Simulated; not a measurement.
Reactions of CH₃AlOS (`[OH][AlH][CH]=S`).

Gas-phase electronic energies from the program, PBE0-D4/def2-TZVP geometries. CCSD(T)/CBS adds triple-zeta CCSD(T) − MP2 to the extrapolated MP2 energy (def2 sets, frozen cores). This one scheme is used for every species, atoms too. Double bonds are as drawn, so ΔE can hold a change between cis and trans. No spin–orbit coupling; open shells (•) take unrestricted orbitals. Spin–orbit coupling would lower the free atoms: a little for Al, C, O, S. One conformer a species, not always the lowest.

(1) Order these by ΔE at CCSD(T)/CBS, lowest first. (An estimate is asked.)
A. `[OH][AlH][CH]=S` → `[AlH2][O]C=S`
B. `[OH][AlH][CH]=S` + NH₃ → `[NH2][AlH][OH]` + `C=S`
C. `[OH][AlH][CH]=S` + `F/C=C/[SiH3]` → `[OH][AlH]/[CH]=C/F` + `[SiH3]C=S`
D. `[OH][AlH][CH]=S` → Al• + C• + 3 H• + O• + S•
E. `[OH][AlH][CH]=S` + H₂S → `[OH][AlH][SH]` + `C=S`
F. `[OH][AlH][CH]=S` + `CCN` → `CCNC=S` + `[OH][AlH2]`
G. `[OH][AlH][CH]=S` + `N/C=C\F` → `[NH2][AlH][CH]=S` + `O/C=C\F`

Largest T1 diagnostic: 0.018, for Al•.

Results:

(1) E (-1.08 eV), B (-0.85 eV), F (-0.31 eV), C (-0.04 eV), A (+0.41 eV), G (+0.64 eV), D (+25.25 eV).

Wall times of runs on species here (3 to 12 atoms): PBE0-D4/def2-TZVP relaxation (16 runs), 0.6 to 46 s each on 2 to 4 threads; PBE0-D4/def2-TZVP vibrational analysis (15 runs), 2.9 s to 2.4 min each on 2 threads. They ran on various AMD EPYC, Arm Neoverse and Intel Xeon processors (where recorded). Some hosts were shared with other jobs. The program was a development build.
